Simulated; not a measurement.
Consider the formal loss of a carbene: `[CH3][Zn][Br]` → `[CH2]` (triplet) + `[ZnH][Br]`.

Program: an electronic-structure code. Geometries: PBE0-D4/def2-TZVP. ΔE: electronic, gas phase. CBS: MP2 limit from def2 TZ/QZ plus the TZ coupled-cluster correction, frozen cores. This one scheme is used for every species. Triplets are unrestricted, without spin–orbit coupling. For Br outer-core shells are correlated without core-valence functions, which leaves a few kJ/mol of doubt a bond. Scalar relativity is left out up to krypton.

| level | ΔE (kJ/mol) |
| --- | --- |
| MP2/def2-SVP | 456.8 |
| CCSD/def2-SVP | 435.0 |

**Question.** What does CCSD(T)/CBS give? (An estimate is asked.)

**Answer.** The calculation gave: +470.5 kJ/mol. The listed levels differ from it by -13.7, -35.5 kJ/mol.

Largest T1 diagnostic among the species: 0.012.

From r2SCAN to r2SCAN0 (25 % exact exchange), in def2-TZVPP and without D4, ΔE moves by −5.7 kJ/mol. Leaving LDA and LC-ωPBE aside and taking each functional with its dispersion term where it has one, the values, not all of them listed here, spread over 34.8 kJ/mol, from r2SCAN0-D4 to ωB97X-V. LDA lies +67.4 kJ/mol from PBE without D4. In def2-TZVPP, CCSD(T) changes the Hartree–Fock value by +145.7 kJ/mol (the triples alone add +12.3 kJ/mol) and MP2 by +164.2 kJ/mol.

Wall-clock times of runs on species here (3 to 6 atoms): CCSD(T)/def2-SVP single point, 0.46 s on 2 threads; PBE0-D4/def2-TZVP vibrational analysis (2 runs), 1.9 to 59 s each on 2 to 4 threads. They ran on AMD EPYC 7R13 or Arm Neoverse V1. The hosts were shared, so the times are rough. The program was a development build.
